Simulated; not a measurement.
Isolated molecules relaxed with PBE0-D4/def2-TZVP; ΔE leaves out vibrations. CCSD(T)/CBS is the MP2 limit (def2-TZVPP, def2-QZVPP) plus CCSD(T) − MP2 in def2-TZVPP, frozen cores. Functionals use def2-TZVPP. B3LYP here is the variant with VWN-RPA as its local correlation; programs differ in this. For Ge outer-core shells are correlated without core-valence functions, which leaves a few kJ/mol of doubt a bond. Scalar relativity is left out up to krypton. Each species was taken in one conformer, which may not be the lowest.

Reaction (redistribution): `[OH][Ge]([Cl])([Cl])[Cl]` + `C[O][Ge]([CH3])([NH2])[Cl]` → `C[O][Ge]([OH])([Cl])[Cl]` + `[CH3][Ge]([NH2])([Cl])[Cl]`

| level | ΔE (kcal/mol) | difference from CCSD(T)/CBS |
| --- | --- | --- |
| r2SCAN-D4 | -0.9 | 0.5 |
| PBE0-D4 | -0.9 | 0.5 |
| ωB97X-V | -1.3 | 0.1 |
| B2PLYP | -1.1 | 0.3 |
| r2SCAN | -0.9 | 0.5 |
| B3LYP | -0.9 | 0.5 |
| SCS-MP2/def2-TZVPP | -1.4 | 0.0 |
| HF/def2-QZVPP | -2.3 | -0.9 |
| MP2/def2-QZVPP | -1.4 | 0.0 |
| HF/CBS(def2) | -2.3 | -0.9 |
| CCSD(T)/CBS | -1.4 | 0 |

Largest T1 diagnostic among the species: 0.011.

In def2-TZVPP, CCSD(T) changes the Hartree–Fock value by +0.9 kcal/mol (the triples alone add +0.1 kcal/mol) and MP2 changes it by +0.9 kcal/mol.

CCSD(T)/CBS has its own doubt, a few kJ/mol and more with outer-core shells, so smaller differences from it don't rank the levels.

Wall times of runs on species here (6 to 14 atoms): PBE0-D4/def2-TZVPP single point (4 runs), 2 to 13 s each on 2 to 4 threads, plus one NVIDIA H100 GPU for 2 of the runs; PBE0-D4/def2-TZVP vibrational analysis (2 runs), 98 s to 1.9 min each on 4 threads. They ran on various AMD EPYC and Arm Neoverse processors. The hosts and some GPUs were shared with other jobs. The program was a development build.
